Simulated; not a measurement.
Results of a calculation; reference values are marked as such.
All-electron atom: Cm1.3+ in [Xe] 4f14 5d10 5f7 6s1.7 6p6 7s2 (fractional occupations, a model configuration). Code: a radial shooting solver on a logarithmic mesh with Libxc functionals. Model: Dirac Kohn-Sham, BLYP, spin-unpolarised, spherical densities, finite nucleus; open shells are shared between the two j in proportion to 2j + 1; Fermi nuclear charge, rms radius 5.8153 fm.

Unscreened Slater integrals over Kohn-Sham orbitals (hartree). Large and small components are both included.

\begin{tabular}{lr}
integral & value \\ \hline
F0(7s1/2,7s1/2) & 0.26739 \\
F0(7s1/2,5f7/2) & 0.33574 \\
G3(7s1/2,5f7/2) & 0.021659 \\
F0(7s1/2,5f5/2) & 0.33664 \\
G3(7s1/2,5f5/2) & 0.020434 \\
F0(7s1/2,6p3/2) & 0.32288 \\
G1(7s1/2,6p3/2) & 0.041179 \\
F0(5f7/2,5f7/2) & 0.74565 \\
F2(5f7/2,5f7/2) & 0.36752 \\
F4(5f7/2,5f7/2) & 0.23883 \\
F6(5f7/2,5f7/2) & 0.17492 \\
F0(5f7/2,5f5/2) & 0.75584 \\
F2(5f7/2,5f5/2) & 0.37289 \\
F4(5f7/2,5f5/2) & 0.24248 \\
G2(5f7/2,5f5/2) & 0.37238 \\
G4(5f7/2,5f5/2) & 0.24222 \\
G6(5f7/2,5f5/2) & 0.17747 \\
F0(5f7/2,6p3/2) & 0.58853 \\
F2(5f7/2,6p3/2) & 0.25784 \\
G2(5f7/2,6p3/2) & 0.16825 \\
G4(5f7/2,6p3/2) & 0.12421 \\
F0(5f5/2,5f5/2) & 0.76644 \\
F2(5f5/2,5f5/2) & 0.37875 \\
F4(5f5/2,5f5/2) & 0.24653 \\
F0(5f5/2,6p3/2) & 0.59303 \\
F2(5f5/2,6p3/2) & 0.25580 \\
G2(5f5/2,6p3/2) & 0.16171 \\
G4(5f5/2,6p3/2) & 0.12019 \\
F0(6p3/2,6p3/2) & 0.52019 \\
F2(6p3/2,6p3/2) & 0.28424 \\
\end{tabular}

Cost: the calculation behind this took 0.26 s on one thread (processor not recorded).
